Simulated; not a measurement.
## Reading a saddle point

A first-order saddle point of CH$_{10}$OSi$_{2}$, singlet, PBE0-D4/def2-TZVP, with one imaginary mode of 444i cm⁻¹:

```
14
angstrom
Si -0.7699 -0.3286 0.6632
O -0.3310 -1.8577 -0.2982
H -1.9562 0.4641 0.2535
H -1.3426 -1.2428 1.7142
C 0.6215 0.5388 1.5590
H 0.1649 -1.2975 -1.0218
Si 0.1283 0.7177 -1.7683
H 0.1223 -2.6015 0.1325
H 0.3172 0.7439 2.5894
H 1.4990 -0.1129 1.5995
H 0.9150 1.4690 1.0733
H 1.4838 0.7253 -2.4193
H -0.8510 0.6940 -2.9030
H -0.0013 2.0880 -1.1741
```

Program: an electronic-structure code. Basis: def2-TZVPP and def2-QZVPP. Cores are frozen in the correlated methods. Extrapolation: Hartree–Fock as exp(−7.88 √X), correlation as X^−2.97.

(1) Which contacts change along the imaginary mode, and what lies on either side? (Judge from chemistry; the calculation decides.)

(2) Which side is lower, and how far does the saddle lie above each? (An estimate is asked for; the value comes from the calculation.)

The T1 diagnostic stays at or below 0.013.

Answers

(1) Computed: The step is CH₆OSi ([CH3][SiH2][OH]) + SiH₄ → CH₈Si₂ ([CH3][SiH2][SiH3]) + H₂O, with the molecules in contact on both sides. Shortening one way: Si1–Si7, O2–H6; lengthening the same way: Si1–O2, H6–Si7.
```csv
pair,one side (Å),saddle (Å),other side (Å)
Si1–Si7,4.05,2.80,2.35
O2–H6,3.20,1.04,0.96
Si1–O2,1.65,1.86,3.23
H6–Si7,1.48,2.15,3.24
```

(2) Computed: The side with Si1–O2, H6–Si7 short is lower by 0.872 eV; the saddle lies 2.771 eV above it and 1.899 eV above the other (CCSD(T) at an estimated basis limit (MP2 extrapolated from triple and quadruple zeta, plus CCSD(T) − MP2 in triple zeta); electronic energies).

Labels in which every atom is bracketed show which atoms are joined, not bond orders.

For scale, one of the runs: CCSD(T)/def2-TZVPP, 286 basis functions, launched by `dft run in.yaml --threads 8 --pin off --events-out ev --progress --plain --max-ram 19148MiB`. Hardware: 8 CPU threads of an Intel Xeon Platinum 8259CL, shared host. Wall time 63 s; peak host memory 8.3 GiB.
